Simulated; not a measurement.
Correlation energies from several functionals, in hartree. Species: Ne8+ [He]; Se+ [Ar] 3d10 4s2 4p3; As [Ar] 3d10 4s2 4p3; Cs [Xe] 6s1; Bh [Rn] 5f14 6d5 7s2. Calculated with a radial shooting solver on a logarithmic mesh with Libxc functionals: non-relativistic Kohn-Sham, PBE, spin-polarised, spherical densities, point nucleus. Every spin shell is full or empty, so the densities are truly spherical. Functionals are evaluated on that one density, not self-consistently.

| functional | Ne8+ | Se+ | As | Cs | Bh |
|---|---|---|---|---|---|
| PW92 | -0.20188 | -2.9851 | -2.9270 | -5.2580 | -11.543 |
| VWN5 | -0.20286 | -2.9995 | -2.9411 | -5.2803 | -11.588 |
| PZ | -0.20176 | -2.9793 | -2.9214 | -5.2586 | -11.554 |
| Chachiyo | -0.19934 | -2.9397 | -2.8820 | -5.1906 | -11.424 |
| PBEsol | -0.061789 | -1.8161 | -1.7847 | -3.3409 | -7.7625 |
| LYP | -0.050366 | -1.5824 | -1.5567 | -2.7802 | -5.9078 |
| PW91 | -0.061485 | -1.7237 | -1.6918 | -3.1912 | -7.4601 |
| OP (B88) | -0.076647 | -1.5218 | -1.4963 | -2.6994 | -5.8187 |
| SCAN | -0.044022 | -1.5934 | -1.5690 | -2.9526 | -7.0509 |
| r2SCAN | -0.044022 | -1.6055 | -1.5802 | -2.9715 | -7.0528 |
| Tao-Mo | -0.033156 | -1.5143 | -1.4861 | -2.8573 | -6.8544 |

Run times: 5 timed runs behind this took 0.06 to 0.34 s of wall time each (median 0.19 s), on one thread (processor not recorded).
